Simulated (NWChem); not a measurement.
System: BNH6; SMILES of its parts B.N

NWChem input:

```
start job
memory heap 200 mb stack 900 mb global 1100 mb
geometry units angstroms noautoz
  B      0.000000     0.000000     0.925782
  H      1.160926     0.212454     1.251465
  H     -0.764454     0.899165     1.251465
  H     -0.396473    -1.111619     1.251465
  N      0.000000     0.000000    -0.709906
  H      0.614166    -0.726393    -1.079678
  H      0.321992     0.895080    -1.079678
  H     -0.936158    -0.168687    -1.079678
end
basis spherical
  * library 6-311g**
end
dft
  xc b3lyp
  iterations 150
  mulliken
end
task dft energy
```

Coordinates come from a PBE0/def2-SVP optimisation.

**Question.** Give the results of this calculation. (B3LYP/6-311G** (spherical d).) Quantities: basis functions; energy (Ha); highest occupied level (eV); orbital gap (eV); dipole (D).

**Answer.** 
| Quantity | Value |
|---|---|
| number of basis functions | 72 |
| energy (Ha) | -83.25 |
| highest occupied level (eV) | -7.53 |
| orbital gap (eV) | 7.31 |
| dipole (D) | 5.61 |
